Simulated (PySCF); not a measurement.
Cl₃Se, charge +1, singlet, at a GFN2-xTB geometry.

The PySCF input:
```python
from pyscf import gto, scf, dft

mol = gto.Mole()
mol.atom = '''
    Se   -0.171048    0.207352    0.487115
    Cl   -1.497105   -1.145492   -0.461723
    Cl    0.200067    1.623498   -1.044456
    Cl    1.639134   -0.892711    0.531949
'''
mol.basis = '6-31g'
mol.charge = 1
mol.spin = 0
mol.verbose = 4
mol.build()

mf = dft.RKS(mol)
mf.xc = 'tpss'
mf.kernel()
mf.analyze()
```

Task: What is the computed HOMO-LUMO gap (PySCF with TPSS/6-31G)?

Result: 3.68 eV

Task: What is the computed number of basis functions (TPSS/6-31G)?

Result: 66

Task: Predict the HOMO energy from TPSS/6-31G.

Result: -14.34 eV
